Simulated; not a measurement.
The rutherfordium ion Rf+, configuration [Rn] 5f14 6d1 7s2. Calculated with a radial shooting solver on a logarithmic mesh with Libxc functionals: scalar-relativistic Kohn-Sham, BLYP, spin-polarised, spherical densities, finite nucleus; open shells are filled with parallel spins first (spin-orbit coupling, left out, can overturn this in heavy ions); Fermi nuclear charge, rms radius 5.95 fm (estimated from 0.836 A^(1/3) + 0.57 fm).

X-ray form factor f0, the Fourier transform of the density (f0(0) = 103):

sin(theta)/lambda (1/angstrom)  f0 (electrons)
0.05                                   101.730
0.1                                     98.410
0.15                                    94.006
0.2                                     89.224
0.25                                    84.392
0.3                                     79.657
0.4                                     70.867
0.5                                     63.345
0.6                                     57.121
0.8                                     47.679
1                                       40.893
1.25                                    34.588
1.5                                     29.592
2                                       21.761

Run time: the calculation behind this took 0.27 s of wall time on one thread (processor not recorded).
